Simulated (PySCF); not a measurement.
Here is a job for PySCF.
```python
from pyscf import gto, scf
from pyscf.geomopt import geometric_solver
from pyscf.hessian import thermo

mol = gto.M(
    atom='''
F    -0.000000   -0.000000   -1.218958
B     0.000000    0.000000    0.000000
F     0.000000    0.000000    1.218958
''',
    basis='def2-svp',
    charge=1,
    spin=0,
    verbose=3,
)

def method(m):
    mf = scf.RHF(m)
    return mf

conv, mol_eq = geometric_solver.kernel(method(mol), maxsteps=100, convergence_set='GAU_TIGHT')
print('optimisation converged:', conv)
print(mol_eq.tostring(format='xyz'))
mf = method(mol_eq)
mf.kernel()
hess = mf.Hessian().kernel()
freq = thermo.harmonic_analysis(mf.mol, hess)
print('frequencies / cm-1', freq['freq_wavenumber'].round(1))
th = thermo.thermo(mf, freq['freq_au'], 298.15, 101325)
thermo.dump_thermo(mf.mol, th)
```

### Question
What does this run give for the total energy at the end of the optimisation, HOMO-LUMO gap?

### Answer

```
Property                                            Value
-------------------------------------------  ------------
total energy at the end of the optimisation  -223.1271 Eh
HOMO-LUMO gap                                    23.92 eV
```
